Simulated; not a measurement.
**Nudged elastic band run: ClF$_{3}$GeH$_{2}$S**

Input:

```yaml
crystal:
  periodic: [false, false, false]
  atoms:
    - { symbol: Ge, position_ang: [0.470076, 0.065073, 0.005639] }
    - { symbol: Cl, position_ang: [0.847765, 0.420939, 2.030742] }
    - { symbol: F, position_ang: [1.928483, -0.094535, -0.829297] }
    - { symbol: F, position_ang: [-0.362375, 1.320909, -0.745487] }
    - { symbol: F, position_ang: [-0.370344, -1.373731, -0.252401] }
    - { symbol: S, position_ang: [-3.099131, 0.180124, 1.324815] }
    - { symbol: H, position_ang: [-3.418457, -0.449091, 0.192245] }
    - { symbol: H, position_ang: [-3.046117, -0.942487, 2.046042] }
basis:
  gaussian: { orbitals: def2-SVP }
hamiltonian:
  xc: hf
neb:
  order_check: false
  images: 5
  f_tol: 0.05
  max_iterations: 60
  final_atoms:
    - { symbol: Ge, position_ang: [-0.78161619, -0.15198635, -0.32639274] }
    - { symbol: Cl, position_ang: [-0.23170298, 0.71970582, 3.18975197] }
    - { symbol: F, position_ang: [0.34656831, -1.05989934, 0.56231677] }
    - { symbol: F, position_ang: [-0.05948584, 1.36541942, -0.51221478] }
    - { symbol: F, position_ang: [-0.81285007, -0.84283149, -1.87553457] }
    - { symbol: S, position_ang: [-2.78215202, -0.14793298, 0.51006845] }
    - { symbol: H, position_ang: [-3.33215732, -0.57059668, -0.63384907] }
    - { symbol: H, position_ang: [0.60329609, -0.1846774, 2.85815197] }
  initial_path:
    images:
      - { positions_ang: [[0.470076, 0.065073, 0.005639], [0.847765, 0.420939, 2.030742], [1.928483, -0.094535, -0.829297], [-0.362375, 1.320909, -0.745487], [-0.370344, -1.373731, -0.252401], [-3.099131, 0.180124, 1.324815], [-3.418457, -0.449091, 0.192245], [-3.046117, -0.942487, 2.046042]] }
      - { positions_ang: [[0.3142791, 0.03373121, 0.00349824], [0.56635143, 0.2761674, 2.21021779], [1.81432555, -0.0894108, -0.73966672], [-0.49089599, 1.33437908, -0.68644968], [-0.52321779, -1.3755649, -0.35218], [-2.87138571, 0.1358957, 1.15109603], [-3.34471038, -0.56853827, 0.13385666], [-2.51484622, -0.61945841, 2.05192568]] }
      - { positions_ang: [[0.1584822, 0.00238941, 0.00135748], [0.28493785, 0.1313958, 2.38969358], [1.70016811, -0.08428661, -0.65003644], [-0.61941697, 1.34784917, -0.62741235], [-0.67609157, -1.3773988, -0.451959], [-2.64364042, 0.0916674, 0.97737705], [-3.27096376, -0.68798554, 0.07546831], [-1.98357544, -0.29642982, 2.05780936]] }
      - { positions_ang: [[0.0026853, -0.02895238, -0.00078328], [0.00352428, -0.01337581, 2.56916937], [1.58601066, -0.07916241, -0.56040615], [-0.74793796, 1.36131925, -0.56837503], [-0.82896536, -1.3792327, -0.55173799], [-2.41589512, 0.0474391, 0.80365808], [-3.19721714, -0.80743281, 0.01707997], [-1.45230466, 0.02659877, 2.06369304]] }
      - { positions_ang: [[-0.25874853, -0.0699637, -0.10931977], [-0.07488481, 0.23098474, 2.77603024], [1.17286321, -0.40607472, -0.18616518], [-0.51845392, 1.36268597, -0.54965494], [-0.8235936, -1.2004323, -0.99300352], [-2.53798075, -0.01768493, 0.70579487], [-3.2421972, -0.72848743, -0.19989638], [-0.76710441, -0.04382662, 2.32851268]] }
      - { positions_ang: [[-0.52018236, -0.11097502, -0.21785626], [-0.15329389, 0.47534528, 2.9828911], [0.75971576, -0.73298703, 0.1880758], [-0.28896988, 1.36405269, -0.53093486], [-0.81822183, -1.02163189, -1.43426904], [-2.66006638, -0.08280895, 0.60793166], [-3.28717726, -0.64954206, -0.41687272], [-0.08190416, -0.11425201, 2.59333232]] }
      - { positions_ang: [[-0.78161619, -0.15198635, -0.32639274], [-0.23170298, 0.71970582, 3.18975197], [0.34656831, -1.05989934, 0.56231677], [-0.05948584, 1.36541942, -0.51221478], [-0.81285007, -0.84283149, -1.87553457], [-2.78215202, -0.14793298, 0.51006845], [-3.33215732, -0.57059668, -0.63384907], [0.60329609, -0.1846774, 2.85815197]] }
```

Run as:

```bash
$ dft run input.yaml --threads 2 --pin off --max-ram 3072MiB --backend cpu --events-out ev --progress --plain --runs-dir out
```

Output, in part (warnings, iteration lines, the closing report on the highest movable image, with atoms numbered from 0):

```
NEB end point (image 0): max|allowed force component| = 1.683e-2 eV/Å (the criterion of neb.relax_end_points is 1.000e-2)
NEB end point (image 6): max|allowed force component| = 2.279e-2 eV/Å (the criterion of neb.relax_end_points is 1.000e-2)
NEB iter   1: max|band force component| = 9.778e1 eV/Å  barrier→ = 22.9221 eV  barrier← = 22.7088 eV  Δτ_max = 0.2000 Å  (248 SCF iters)
NEB iter   2: max|band force component| = 3.858e1 eV/Å  barrier→ = 8.4009 eV  barrier← = 8.1876 eV  Δτ_max = 0.2000 Å  (186 SCF iters)
NEB iter   3: max|band force component| = 2.161e1 eV/Å  barrier→ = 3.6403 eV  barrier← = 3.4270 eV  Δτ_max = 0.2000 Å  (176 SCF iters)
NEB iter   4: max|band force component| = 1.083e1 eV/Å  barrier→ = 2.6484 eV  barrier← = 2.4351 eV  Δτ_max = 0.1983 Å  (176 SCF iters)
NEB iter   5: max|band force component| = 4.940e0 eV/Å  barrier→ = 2.3813 eV  barrier← = 2.1679 eV  Δτ_max = 0.1976 Å  (169 SCF iters)
NEB iter   6: max|band force component| = 2.269e0 eV/Å  barrier→ = 2.0310 eV  barrier← = 1.8177 eV  Δτ_max = 0.1998 Å  (171 SCF iters)
NEB iter   7: max|band force component| = 1.288e0 eV/Å  barrier→ = 1.5608 eV  barrier← = 1.3474 eV  Δτ_max = 0.1952 Å  (171 SCF iters)
NEB iter   8: max|band force component| = 1.626e0 eV/Å  barrier→ = 1.4835 eV  barrier← = 1.2702 eV  Δτ_max = 0.1000 Å  (168 SCF iters)
NEB iter   9: max|band force component| = 1.248e0 eV/Å  barrier→ = 1.3128 eV  barrier← = 1.0995 eV  Δτ_max = 0.1000 Å  (174 SCF iters)
NEB iter  10: max|band force component| = 6.912e-1 eV/Å  barrier→ = 1.0934 eV  barrier← = 0.8801 eV  CI = image 3  Δτ_max = 0.1996 Å  (172 SCF iters)
NEB iter  11: max|band force component| = 8.246e-1 eV/Å  barrier→ = 1.3059 eV  barrier← = 1.0926 eV  CI = image 3  Δτ_max = 0.2000 Å  (172 SCF iters)
NEB iter  12: max|band force component| = 1.286e0 eV/Å  barrier→ = 1.6724 eV  barrier← = 1.4591 eV  CI = image 3  Δτ_max = 0.1000 Å  (171 SCF iters)
NEB iter  13: max|band force component| = 1.352e0 eV/Å  barrier→ = 1.7355 eV  barrier← = 1.5221 eV  CI = image 3  Δτ_max = 0.2000 Å  (172 SCF iters)
NEB iter  14: max|band force component| = 1.533e0 eV/Å  barrier→ = 1.9979 eV  barrier← = 1.7846 eV  CI = image 3  Δτ_max = 0.2000 Å  (176 SCF iters)
NEB iter  15: max|band force component| = 1.416e0 eV/Å  barrier→ = 2.1078 eV  barrier← = 1.8945 eV  CI = image 3  Δτ_max = 0.2000 Å  (174 SCF iters)
NEB iter  16: max|band force component| = 1.056e0 eV/Å  barrier→ = 2.1783 eV  barrier← = 1.9650 eV  CI = image 3  Δτ_max = 0.2000 Å  (172 SCF iters)
NEB iter  17: max|band force component| = 7.366e-1 eV/Å  barrier→ = 2.3126 eV  barrier← = 2.0992 eV  CI = image 3  Δτ_max = 0.1999 Å  (170 SCF iters)
NEB iter  18: max|band force component| = 8.147e-1 eV/Å  barrier→ = 2.3172 eV  barrier← = 2.1039 eV  CI = image 3  Δτ_max = 0.1991 Å  (172 SCF iters)
NEB iter  19: max|band force component| = 7.300e-1 eV/Å  barrier→ = 2.2716 eV  barrier← = 2.0583 eV  CI = image 3  Δτ_max = 0.0614 Å  (173 SCF iters)
NEB iter  20: max|band force component| = 5.084e-1 eV/Å  barrier→ = 2.2318 eV  barrier← = 2.0184 eV  CI = image 3  Δτ_max = 0.2000 Å  (176 SCF iters)
NEB iter  21: max|band force component| = 9.278e-1 eV/Å  barrier→ = 2.2099 eV  barrier← = 1.9966 eV  CI = image 3  Δτ_max = 0.1006 Å  (174 SCF iters)
NEB iter  22: max|band force component| = 3.620e-1 eV/Å  barrier→ = 2.1866 eV  barrier← = 1.9732 eV  CI = image 3  Δτ_max = 0.0955 Å  (173 SCF iters)
NEB iter  23: max|band force component| = 2.244e-1 eV/Å  barrier→ = 2.1664 eV  barrier← = 1.9531 eV  CI = image 3  Δτ_max = 0.0786 Å  (174 SCF iters)
NEB iter  24: max|band force component| = 1.961e-1 eV/Å  barrier→ = 2.1498 eV  barrier← = 1.9365 eV  CI = image 3  Δτ_max = 0.0555 Å  (175 SCF iters)
NEB iter  25: max|band force component| = 1.988e-1 eV/Å  barrier→ = 2.1392 eV  barrier← = 1.9259 eV  CI = image 3  Δτ_max = 0.0545 Å  (176 SCF iters)
NEB iter  26: max|band force component| = 1.789e-1 eV/Å  barrier→ = 2.1318 eV  barrier← = 1.9184 eV  CI = image 3  Δτ_max = 0.0704 Å  (177 SCF iters)
NEB iter  27: max|band force component| = 1.391e-1 eV/Å  barrier→ = 2.1265 eV  barrier← = 1.9132 eV  CI = image 3  Δτ_max = 0.1238 Å  (176 SCF iters)
NEB iter  28: max|band force component| = 1.410e-1 eV/Å  barrier→ = 2.1218 eV  barrier← = 1.9085 eV  CI = image 3  Δτ_max = 0.0621 Å  (173 SCF iters)
NEB iter  29: max|band force component| = 1.796e-1 eV/Å  barrier→ = 2.1200 eV  barrier← = 1.9066 eV  CI = image 3  Δτ_max = 0.0313 Å  (175 SCF iters)
NEB iter  30: max|band force component| = 1.379e-1 eV/Å  barrier→ = 2.1198 eV  barrier← = 1.9064 eV  CI = image 3  Δτ_max = 0.0312 Å  (178 SCF iters)
NEB iter  31: max|band force component| = 7.877e-2 eV/Å  barrier→ = 2.1196 eV  barrier← = 1.9063 eV  CI = image 3  Δτ_max = 0.0312 Å  (178 SCF iters)
NEB iter  32: max|band force component| = 3.508e-2 eV/Å  barrier→ = 2.1196 eV  barrier← = 1.9063 eV  CI = image 3  Δτ_max = 0.0000 Å  (419 SCF iters)
Total energy: -87924.80891665 eV, -3231.1771301110 hartree
Atom 0 at    -0.406343     0.063372    -0.148484 Å, force     0.003342     0.006768    -0.015544 eV/Å
Atom 1 at    -0.072326     0.734007     2.288061 Å, force    -0.005727     0.000016    -0.006001 eV/Å
Atom 2 at     0.757566    -1.129511     0.138377 Å, force     0.001361    -0.008212     0.001174 eV/Å
Atom 3 at     0.041945     1.640495    -0.550196 Å, force    -0.005053    -0.001017     0.000392 eV/Å
Atom 4 at    -0.898404    -0.467515    -1.701693 Å, force     0.007246     0.003002     0.015018 eV/Å
Atom 5 at    -2.495314    -0.273215     0.819958 Å, force    -0.008922    -0.003650     0.001602 eV/Å
Atom 6 at    -2.366456    -1.603260     0.917092 Å, force    -0.002308     0.002292    -0.004001 eV/Å
Atom 7 at    -1.610767     0.162826     2.009181 Å, force     0.010060     0.000801     0.007359 eV/Å
Dipole moment:    -0.864766    -0.395211     0.362526 e Å
```

The forces met the threshold. Neighbouring images differ by up to 1.8 eV, so the band resolves the path poorly. A vibrational analysis at the climbing image gives one clearly imaginary mode, 1311i cm⁻¹: a first-order saddle point. The orbitals stay closed-shell, which can raise the energy where a bond breaks towards radicals; this wasn't checked here.

Final band (atoms are numbered from 1 in the order of the input):

| image | path coordinate (Å) | energy (eV) | Ge1–Cl2 (Å) | S6–H8 (Å) | Ge1–S6 (Å) |
| --- | --- | --- | --- | --- | --- |
| 0 | 0.00 | 0.00 | 2.09 | 1.34 | 3.81 |
| 1 | 1.75 | 0.04 | 2.09 | 1.33 | 3.97 |
| 2 | 3.51 | 0.47 | 2.11 | 1.33 | 3.62 |
| 3 | 5.26 | 2.12 | 2.55 | 1.54 | 2.33 |
| 4 | 6.84 | 0.33 | 3.78 | 2.91 | 2.18 |
| 5 | 8.42 | 0.27 | 3.68 | 3.58 | 2.17 |
| 6 | 10.01 | 0.21 | 3.66 | 4.12 | 2.17 |

The run took 6.3 min on 2 threads of Arm Neoverse V1, on a shared host, peak memory 0.31 GiB.
